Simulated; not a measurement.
FeCpI(PF3)2 (C5H5F6FeIP2), relaxed as a singlet with RKS PBE0-D4/def2-SVP, starting from the GFN2-xTB geometry. Force threshold 0.03 eV/Å.

In the def2 sets I takes a core potential; there is no spin–orbit coupling. The restricted singlet is unstable towards broken spin symmetry in Hartree–Fock (as tested in another run); at PBE0-D4/def2-SVP this wasn't settled.

Start:

```csv
atom,x (Å),y (Å),z (Å)
Fe1,0.1383,-0.1282,-0.4259
C2,1.8374,-0.3916,0.8450
C3,0.6959,0.0108,1.5908
C4,0.2922,1.2792,1.1179
C5,1.1905,1.6665,0.0838
C6,2.1533,0.6477,-0.0559
H7,2.4228,-1.2788,1.0147
H8,0.2680,-0.5210,2.4248
H9,-0.4928,1.8908,1.5310
H10,1.1934,2.6145,-0.4261
H11,2.9871,0.6575,-0.7371
I12,0.7857,-0.8869,-2.7356
P13,-1.6359,0.7701,-1.1002
F14,-1.7313,2.3120,-1.4511
F15,-2.8013,0.8283,-0.0142
F16,-2.5890,0.2929,-2.2630
P17,-0.8536,-1.9368,-0.0396
F18,-1.7513,-2.7615,-1.0417
F19,-1.9757,-1.8681,1.0890
F20,-0.1337,-3.1976,0.5933
```

```csv
step,energy (eV),largest force component (eV/Å),SCF passes
1,-82580.0348,0.999,45
2,-82580.3129,0.855,27
3,-82580.3706,0.549,26
4,-82580.3947,0.423,25
5,-82580.4011,0.798,26
6,-82580.4341,0.406,27
7,-82580.4419,0.121,27
8,-82580.4433,0.016,28
```

Force components are those of the run's own axes.

End:

Cartesian coordinates in Å:
```
Fe 0.076 -0.089 -0.289
C 1.736 -0.410 0.918
C 0.612 0.030 1.693
C 0.221 1.304 1.217
C 1.101 1.667 0.143
C 2.030 0.610 -0.022
H 2.271 -1.351 1.031
H 0.136 -0.516 2.507
H -0.606 1.899 1.603
H 1.067 2.586 -0.438
H 2.799 0.558 -0.791
I 0.719 -0.818 -2.698
P -1.588 0.839 -1.106
F -1.379 2.108 -2.031
F -2.617 1.524 -0.100
F -2.648 0.074 -1.989
P -0.758 -1.970 -0.030
F -1.876 -2.548 -0.980
F -1.494 -2.265 1.353
F 0.198 -3.232 0.010
```

By distances, no bond broke or formed. The bond that changes most is Fe1–C6, from 2.19 to 2.09 Å (atoms count from 1).

No frequencies were taken in this run, so the end may be a saddle point.

Run time 99 s (6 threads of Intel Xeon on a shared host), peak host memory 1.5 GiB.
